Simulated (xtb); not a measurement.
xtb input (GFN2-xTB):

```bash
xtb mol.xyz --gfn 2 --sp --chrg -1 --uhf 0
```
mol.xyz:
```
4

Ge    -0.01667653    -0.02374786    -0.02936325
H      0.55173632    -0.94519677     1.07018852
H     -1.12441123     0.88709926     0.54024778
H      1.10632396     0.81802910    -0.67081224
```

Output:

```
-----------------------------------------------------------
     |                   =====================                   |
     |                           x T B                           |
     |                   =====================                   |
     |                         S. Grimme                         |
     |          Mulliken Center for Theoretical Chemistry        |
     |                    University of Bonn                     |
      -----------------------------------------------------------

   xtb is free software: you can redistribute it and/or modify it under
   the terms of the GNU Lesser General Public License as published by
   the Free Software Foundation, either version 3 of the License, or
   (at your option) any later version.

   xtb is distributed in the hope that it will be useful,
   but WITHOUT ANY WARRANTY; without even the implied warranty of
   MERCHANTABILITY or FITNESS FOR A PARTICULAR PURPOSE.  See the
   GNU Lesser General Public License for more details.

   Cite this work as:
   * C. Bannwarth, E. Caldeweyher, S. Ehlert, A. Hansen, P. Pracht,
     J. Seibert, S. Spicher, S. Grimme, WIREs Comput. Mol. Sci., 2020, 11,
     e01493. DOI: 10.1002/wcms.1493

   for GFN2-xTB:
   * C. Bannwarth, S. Ehlert and S. Grimme., J. Chem. Theory Comput., 2019,
     15, 1652-1671. DOI: 10.1021/acs.jctc.8b01176
   for GFN1-xTB:
   * S. Grimme, C. Bannwarth, P. Shushkov, J. Chem. Theory Comput., 2017,
     13, 1989-2009. DOI: 10.1021/acs.jctc.7b00118
   for GFN0-xTB:
   * P. Pracht, E. Caldeweyher, S. Ehlert, S. Grimme, ChemRxiv, 2019, preprint.
     DOI: 10.26434/chemrxiv.8326202.v1
   for GFN-FF:
   * S. Spicher and S. Grimme, Angew. Chem. Int. Ed., 2020, 59, 15665-15673.
     DOI: 10.1002/anie.202004239

   for ALPB and GBSA implicit solvation:
   * S. Ehlert, M. Stahn, S. Spicher, S. Grimme, J. Chem. Theory Comput.,
     2021, 17, 4250-4261. DOI: 10.1021/acs.jctc.1c00471

   for ddCOSMO and CPCM-X implicit solvation:
   * M. Stahn, S. Ehlert, S. Grimme, J. Phys. Chem. A,
     2023, XX, XXXX-XXXX. DOI: 10.1021/acs.jpca.3c04382

   for DFT-D4:
   * E. Caldeweyher, C. Bannwarth and S. Grimme, J. Chem. Phys., 2017,
     147, 034112. DOI: 10.1063/1.4993215
   * E. Caldeweyher, S. Ehlert, A. Hansen, H. Neugebauer, S. Spicher,
     C. Bannwarth and S. Grimme, J. Chem. Phys., 2019, 150, 154122.
     DOI: 10.1063/1.5090222
   * E. Caldeweyher, J.-M. Mewes, S. Ehlert and S. Grimme, Phys. Chem. Chem. Phys.
     2020, 22, 8499-8512. DOI: 10.1039/D0CP00502A

   for sTDA-xTB:
   * S. Grimme and C. Bannwarth, J. Chem. Phys., 2016, 145, 054103.
     DOI: 10.1063/1.4959605

   in the mass-spec context:
   * V. Asgeirsson, C. Bauer and S. Grimme, Chem. Sci., 2017, 8, 4879.
     DOI: 10.1039/c7sc00601b
   * J. Koopman and S. Grimme, ACS Omega 2019, 4, 12, 15120-15133.
     DOI: 10.1021/acsomega.9b02011

   for metadynamics refer to:
   * S. Grimme, J. Chem. Theory Comput., 2019, 155, 2847-2862
     DOI: 10.1021/acs.jctc.9b00143

   for SPH calculations refer to:
   * S. Spicher and S. Grimme, J. Chem. Theory Comput., 2021, 17, 1701-1714
     DOI: 10.1021/acs.jctc.0c01306

   for ONIOM refer to:
   * C. Plett, A. Katbashev, S. Ehlert, S. Grimme, M. Bursch,
     Phys. Chem. Chem. Phys., 2023, 25, 17860-17868. DOI: 10.1039/D3CP02178E

   for DIPRO refer to:
   * J. Kohn, N. Gildemeister, S. Grimme, D. Fazzi, A. Hansen,
     J. Chem. Phys., 2023, just accepted.

   for PTB refer to:
   * S. Grimme, M. Mueller, A. Hansen, J. Chem. Phys., 2023, 158, 124111.
     DOI: 10.1063/5.0137838

   with help from (in alphabetical order)
   P. Atkinson, C. Bannwarth, F. Bohle, G. Brandenburg, E. Caldeweyher
   M. Checinski, S. Dohm, S. Ehlert, S. Ehrlich, I. Gerasimov, C. Hölzer
   A. Katbashev, J. Kohn, J. Koopman, C. Lavigne, S. Lehtola, F. März, M. Müller,
   F. Musil, H. Neugebauer, J. Pisarek, C. Plett, P. Pracht, F. Pultar,
   J. Seibert, P. Shushkov, S. Spicher, M. Stahn, M. Steiner, T. Strunk,
   J. Stückrath, T. Rose, and J. Unsleber

   ID    Z sym.   atoms
    1   32 Ge     1
    2    1 H      2-4

           -------------------------------------------------
          |                Calculation Setup                |
           -------------------------------------------------

           -------------------------------------------------
          |                 G F N 2 - x T B                 |
           -------------------------------------------------

        Reference                      10.1021/acs.jctc.8b01176
      * Hamiltonian:
        H0-scaling (s, p, d)           1.850000    2.230000    2.230000
        zeta-weighting                 0.500000
      * Dispersion:
        s8                             2.700000
        a1                             0.520000
        a2                             5.000000
        s9                             5.000000
      * Repulsion:
        kExp                           1.500000    1.000000
        rExp                           1.000000
      * Coulomb:
        alpha                          2.000000
        third order                    shell-resolved
        anisotropic                    true
        a3                             3.000000
        a5                             4.000000
        cn-shift                       1.200000
        cn-exp                         4.000000
        max-rad                        5.000000

          ...................................................
          :                      SETUP                      :
          :.................................................:
          :  # basis functions                  13          :
          :  # atomic orbitals                  12          :
          :  # shells                            6          :
          :  # electrons                         8          :
          :  max. iterations                   250          :
          :  Hamiltonian                  GFN2-xTB          :
          :  restarted?                      false          :
          :  GBSA solvation                  false          :
          :  PC potential                    false          :
          :  electronic temp.          300.0000000     K    :
          :  accuracy                    1.0000000          :
          :  -> integral cutoff          0.2500000E+02      :
          :  -> integral neglect         0.1000000E-07      :
          :  -> SCF convergence          0.1000000E-05 Eh   :
          :  -> wf. convergence          0.1000000E-03 e    :
          :  Broyden damping             0.4000000          :
          :  net charge                         -1          :
          :  unpaired electrons                  0          :
          ...................................................

 iter      E             dE          RMSdq      gap      omega  full diag
   1     -3.4761121 -0.347611E+01  0.145E+01    6.12       0.0  T
   2     -3.5719198 -0.958077E-01  0.402E+00    5.86       1.0  T
   3     -3.5758108 -0.389103E-02  0.321E+00    5.91       1.0  T
   4     -3.5773807 -0.156990E-02  0.239E-01    5.81       1.0  T
   5     -3.5773824 -0.170455E-05  0.866E-02    5.80       1.0  T
   6     -3.5773833 -0.890614E-06  0.430E-03    5.80      11.6  T
   7     -3.5773833 -0.125356E-09  0.245E-03    5.80      20.4  T
   8     -3.5773833 -0.979963E-10  0.167E-04    5.80     299.5  T
   9     -3.5773833 -0.139844E-11  0.505E-06    5.80    9895.8  T

   *** convergence criteria satisfied after 9 iterations ***

         #    Occupation            Energy/Eh            Energy/eV
      -------------------------------------------------------------
         1        2.0000           -0.2808538              -7.6424
         2        2.0000           -0.1769663              -4.8155
         3        2.0000           -0.1769663              -4.8155
         4        2.0000           -0.0371670              -1.0114 (HOMO)
         5                          0.1759797               4.7887 (LUMO)
         6                          0.1798524               4.8940
         7                          0.1798524               4.8940
         8                          0.3211819               8.7398
         9                          0.3211819               8.7398
       ...                                ...                  ...
        12                          1.2235458              33.2944
      -------------------------------------------------------------
                  HL-Gap            0.2131467 Eh            5.8000 eV
             Fermi-level            0.0694064 Eh            1.8886 eV

 SCC (total)                   0 d,  0 h,  0 min,  0.003 sec
 SCC setup                      ...        0 min,  0.000 sec (  5.038%)
 Dispersion                     ...        0 min,  0.000 sec (  1.200%)
 classical contributions        ...        0 min,  0.000 sec (  0.851%)
 integral evaluation            ...        0 min,  0.000 sec ( 13.341%)
 iterations                     ...        0 min,  0.002 sec ( 58.838%)
 molecular gradient             ...        0 min,  0.000 sec ( 14.034%)
 printout                       ...        0 min,  0.000 sec (  5.973%)

         :::::::::::::::::::::::::::::::::::::::::::::::::::::
         ::                     SUMMARY                     ::
         :::::::::::::::::::::::::::::::::::::::::::::::::::::
         :: total energy              -3.564099677339 Eh    ::
         :: gradient norm              0.129414357724 Eh/a0 ::
         :: HOMO-LUMO gap              5.800015607567 eV    ::
         ::.................................................::
         :: SCC energy                -3.577383306315 Eh    ::
         :: -> isotropic ES            0.136321758916 Eh    ::
         :: -> anisotropic ES         -0.003199504518 Eh    ::
         :: -> anisotropic XC          0.004404024370 Eh    ::
         :: -> dispersion             -0.002907425057 Eh    ::
         :: repulsion energy           0.013283628975 Eh    ::
         :: add. restraining           0.000000000000 Eh    ::
         :: total charge              -1.000000000000 e     ::
         :::::::::::::::::::::::::::::::::::::::::::::::::::::

           -------------------------------------------------
          |                Property Printout                |
           -------------------------------------------------

    * Orbital Energies and Occupations

         #    Occupation            Energy/Eh            Energy/eV
      -------------------------------------------------------------
         1        2.0000           -0.2808538              -7.6424
         2        2.0000           -0.1769663              -4.8155
         3        2.0000           -0.1769663              -4.8155
         4        2.0000           -0.0371670              -1.0114 (HOMO)
         5                          0.1759797               4.7887 (LUMO)
         6                          0.1798524               4.8940
         7                          0.1798524               4.8940
         8                          0.3211819               8.7398
         9                          0.3211819               8.7398
        10                          0.5687670              15.4769
        11                          1.2235458              33.2944
        12                          1.2235458              33.2944
      -------------------------------------------------------------
                  HL-Gap            0.2131467 Eh            5.8000 eV
             Fermi-level            0.0694064 Eh            1.8886 eV

     #   Z          covCN         q      C6AA      α(0)
     1  32 Ge       2.778    -0.113   225.049    29.231
     2   1 H        0.926    -0.296    21.803     7.302
     3   1 H        0.926    -0.296    21.803     7.302
     4   1 H        0.926    -0.296    21.803     7.302

 Mol. C6AA /au·bohr⁶  :        833.855225
Note: The following floating-point exceptions are signalling: IEEE_DENORMAL
normal termination of xtb
 Mol. C8AA /au·bohr⁸  :      36866.337691
 Mol. α(0) /au        :         51.136119

Wiberg/Mayer (AO) data.
largest (>0.10) Wiberg bond orders for each atom

 ---------------------------------------------------------------------------
     #   Z sym  total        # sym  WBO       # sym  WBO       # sym  WBO
 ---------------------------------------------------------------------------
     1  32 Ge   2.658 --     2 H    0.886     4 H    0.886     3 H    0.886
     2   1 H    0.913 --     1 Ge   0.886
     3   1 H    0.913 --     1 Ge   0.886
     4   1 H    0.913 --     1 Ge   0.886
 ---------------------------------------------------------------------------

Topologies differ in total number of bonds
Writing topology from bond orders to xtbtopo.mol

molecular dipole:
                 x           y           z       tot (Debye)
 q only:       -0.295      -0.419      -0.519
   full:        0.258       0.367       0.454       1.621
molecular quadrupole (traceless):
                xx          xy          yy          xz          yz          zz
 q only:       -0.712       0.972      -0.010       1.202       1.711       0.722
  q+dip:       -0.384       0.524      -0.005       0.648       0.923       0.389
   full:       -0.069       0.094      -0.001       0.117       0.166       0.070

           -------------------------------------------------
          | TOTAL ENERGY               -3.564099677339 Eh   |
          | GRADIENT NORM               0.129414357724 Eh/α |
          | HOMO-LUMO GAP               5.800015607567 eV   |
           -------------------------------------------------

------------------------------------------------------------------------
------------------------------------------------------------------------
 total:
 SCF:
```
